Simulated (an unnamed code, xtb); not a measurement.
# C4H9ClGe: 5 structures ranked

5 gas-phase structures of C4H9ClGe, from a drawn sample of its isomers (lower ones may exist). Each was relaxed with GFN2-xTB; where two conformers were screened, the lower at r2SCAN-D4/def2-SVP is listed:

A. `[Cl][GeH2][CH]1CCC1`, a singlet
B. `C=[C](C)[Ge@H]([CH3])[Cl]`, a singlet
C. `C/C=C/[CH2][GeH2][Cl]`, a singlet
D. `[Cl][GeH]1[CH2]CC[CH2]1`, a singlet
E. `C/C=[C](\C)[GeH2][Cl]`, a singlet

Problem. Estimate their order in r2SCAN-D4/def2-SVP energy at these geometries, lowest first.

Solution. Calculated order at r2SCAN-D4/def2-SVP: D (0.0), B (16.0), C (21.4), E (22.6), A (28.5) kcal/mol.

Energies above the lowest of each column, in kcal/mol; the last columns are at B3LYP/def2-SVP geometries and were run for some of them only (a dash: not run or not comparable):

```csv
structure,GFN2-xTB,HF/STO-3G,r2SCAN-D4/def2-SVP,B3LYP/def2-SVP,CCSD(T)/def2-SVP + ΔMP2/def2-TZVPP
D,0.0,0.0,0.0,0.0,0.0
B,21.7,39.3,16.0,11.7,12.0
C,16.6,45.1,21.4,15.7,20.1
E,16.4,46.2,22.6,–,–
A,10.0,29.6,28.5,–,–
```

Every level run on D puts it lowest or level with the lowest. Flexible structures stand in one conformer each, not always the lowest. Frequencies (GFN2-xTB) were run for B, C, D alone. The ΔMP2 step shifts differences by up to 3.1 kcal/mol, which makes them less sure. ΔMP2 is the change of the MP2 energy from the smaller to the larger basis.

Over these structures GFN2-xTB departs from r2SCAN-D4/def2-SVP by 6.1 kcal/mol on average once a common shift is removed. The r2SCAN-D4/def2-SVP energy: about 2.7 s on a shared host (unnamed code, xtb 6.7.1).

Hardware used for the timed runs behind this: 4 threads of Arm Neoverse V1. The machines were shared, and the unnamed code was a development build.
